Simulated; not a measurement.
A set of 12 reactions (redistribution), with CCSD(T)/CBS values in kJ/mol:

```tsv
reaction	ΔE
`[OH][Ge]([OH])([OH])[Cl]` + `[CH3][Sb]([CH3])[SiH3]` → `[OH][Ge]([OH])([SiH3])[Cl]` + `[CH3][Sb]([CH3])[OH]`	30.9
`C[SiH](F)Br` + `BCCBO` → `BC[SiH](C)F` + `OBCBr`	77.0
`FBF` + `C[Se][GeH3]` → `C[Se]BF` + `[F][GeH3]`	90.7
`[NH2][Sn][F]` + `[F][Ge][SH]` → `[F][Sn][F]` + `[NH2][Ge][SH]`	-23.9
`C[Si](F)(Cl)C#N` + `C[SiH2]F` → `C[SiH](F)Cl` + `C[SiH](F)C#N`	-8.6
`[OH][GeH2][SH]` + `O[SiH2]PO` → `O[SiH2][GeH2][SH]` + `OPO`	-5.0
`CC([SiH3])BF` + `BOCN` → `NCBF` + `BOC(C)[SiH3]`	52.2
`C[SiH](Cl)N[SiH2]Cl` + `B[SiH2][SiH3]` → `B[SiH2][SiH](C)Cl` + `[SiH3]N[SiH2]Cl`	30.4
`[OH][GeH2][SnH3]` + `C#C[SiH2]N` → `C#[C][GeH2][OH]` + `N[SiH2][SnH3]`	43.8
`[SiH3]CC[SiH2]Cl` + `BC[SiH2]Cl` → `Cl[SiH2]C[SiH2]Cl` + `BCC[SiH3]`	5.7
`[NH2][Mo](=[O])(=[O])[F]` + `CN(C)[SiH]` → `C[N](C)[Mo](=[O])(=[O])[F]` + `N[SiH]`	-15.2
`CO[SiH2]S[SiH3]` + `FC[BH][AlH2]` → `CO[SiH2][BH][AlH2]` + `FCS[SiH3]`	154.8
```

Isolated molecules relaxed with PBE0-D4/def2-TZVP; ΔE leaves out vibrations. CCSD(T)/CBS adds triple-zeta CCSD(T) − MP2 to the extrapolated MP2 energy (def2 sets, frozen cores). This one scheme is used for every species. DFT in def2-TZVPP. B3LYP here is the variant with VWN-RPA as its local correlation; programs differ in this. Elements past krypton have def2 core potentials. For Br, Ge, Mo, Sb, Se, Sn outer-core shells are correlated without core-valence functions, which leaves a few kJ/mol of doubt a bond. Scalar relativity is left out up to krypton. One conformer a species, not always the lowest. Close contacts that the SMILES don't draw, and that count in the energies: Cl···B 2.25 Å in `B[SiH2][SiH](C)Cl`; Al···F 2.14 Å in `FC[BH][AlH2]`.

Task: Give the mean, mean absolute and largest difference (level minus CCSD(T)/CBS, kJ/mol) for: PBE-D4, r2SCAN-D4, PBE0-D4, B3LYP-D4, ωB97X-V, ωB97M-V, B2PLYP, r2SCAN, PBE0, HF/def2-TZVPP, MP2/def2-TZVPP, CCSD/def2-TZVPP, MP2/def2-QZVPP, HF/CBS(def2). (An estimate is asked.)

Result: Computed: 
```csv
level,mean,mean absolute,largest
PBE-D4,-2.2,5.0,-12.5
r2SCAN-D4,1.0,2.4,4.7
PBE0-D4,0.1,2.9,-7.3
B3LYP-D4,0.2,3.5,5.9
ωB97X-V,0.3,2.0,5.2
ωB97M-V,1.4,2.6,7.0
B2PLYP,0.3,2.0,4.6
r2SCAN,0.9,2.5,4.8
PBE0,-0.4,3.1,-11.3
HF/def2-TZVPP,4.8,8.0,33.8
MP2/def2-TZVPP,1.6,4.3,14.5
CCSD/def2-TZVPP,1.2,3.4,10.5
MP2/def2-QZVPP,1.1,3.3,9.5
HF/CBS(def2),4.3,7.6,34.0
```

The largest T1 diagnostic in the set is 0.024, for `[NH2][Mo](=[O])(=[O])[F]` (customary mark 0.02).

CCSD(T)/CBS is a level of theory with its own doubt, and the functionals carry their triple-zeta basis error, so these figures describe this set and don't rank the functionals.

Wall times of runs on species here (3 to 14 atoms): PBE-D4/def2-TZVPP single point (48 runs), 0.65 to 8.5 s each on 2 to 4 threads, plus one NVIDIA H100 GPU for 3 of the runs; wB97X-V/def2-TZVPP single point (48 runs), 1.6 to 22 s each on 2 to 4 threads, plus one NVIDIA H100 GPU for 3 of the runs; MP2/def2-QZVPP single point (44 runs), 2.8 to 54 s each on 2 to 4 threads, plus one NVIDIA H100 GPU for 6 of the runs; PBE0-D4/def2-TZVP vibrational analysis (37 runs), 8 s to 6.4 min each on 2 to 4 threads, plus one NVIDIA H100 GPU for 3 of the runs. They ran on various AMD EPYC, Arm Neoverse and Intel Xeon processors (where recorded). Some hosts and some GPUs were shared, and the program was a development build.
